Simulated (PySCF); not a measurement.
Spectrum to structure. Level of theory: PySCF, TDDFT B3LYP/def2-SVPD, vertical, gas phase, core orbitals frozen in the response. Geometries: PBE0-D3(BJ)/def2-SVP, one conformer each.

```csv
state,E (eV),f
S1,4.05,0.098
S2,4.56,0.067
S3,4.72,0.0070
S4,5.83,0.273
S5,5.99,0.034
S6,6.06,0.0054
```

Orbital energies (eV): HOMO-3 -8.90, HOMO-2 -7.94, HOMO-1 -7.43, HOMO -6.62, LUMO -2.10, LUMO+1 -0.37, LUMO+2 0.17.

Question: Which structure fits? All have the formula C8H8O2.
A. `COC1=CC=C(C=O)C=C1`
B. `O=C(O)C1=CC=CCC=C1`
C. `O=C(O)CC1=CC=CC=C1`
D. `CC1=CC=CC=C1C(=O)O`

Answer: B. Its S1 lies at 4.05 eV; the nearest of the others has S1 at 3.79 eV. S1 is HOMO→LUMO (90%). Löwdin shares by element: HOMO carbon 60% or more (atoms not listed hold the other 40%); LUMO carbon 60% or more (atoms not listed hold the other 40%). At the same level the other candidates give, for their lowest levels:
- `O=C(O)Cc1ccccc1`: 5.24 eV (f 0.000); 5.40 eV (f 0.072); 5.93 eV (f 0.013); 6.15 eV (f 0.057); 6.24 eV (f 0.012); T1 4.06 eV; HOMO -7.03, LUMO -0.91 eV
- `COc1ccc(C=O)cc1`: 3.79 eV (f 0.000); 4.65 eV (f 0.345); 4.79 eV (f 0.006); 5.41 eV (f 0.000); 5.70 eV (f 0.198); T1 3.30 eV; HOMO -6.75, LUMO -1.85 eV
- `Cc1ccccc1C(=O)O`: 4.72 eV (f 0.041); 4.80 eV (f 0.000); 5.39 eV (f 0.178); 6.35 eV (f 0.002); 6.37 eV (f 0.284); T1 3.76 eV; HOMO -7.13, LUMO -1.71 eV

The values belong to the conformer `[O:1]=[C:2]([OH:3])[C:4]1=[CH:5][CH:6]=[CH:7][CH2:8][CH:9]=[CH:10]1`: O1–C2–C4–C5 8°, H–O3–C2–O1 0°.
Triplets come from the Tamm–Dancoff approximation.

Time and hardware: 4 timed runs behind this (TDDFT B3LYP/def2-SVPD; inputs of 18 atoms) took 88 s to 14 min of wall time each, on one thread (processor not recorded).
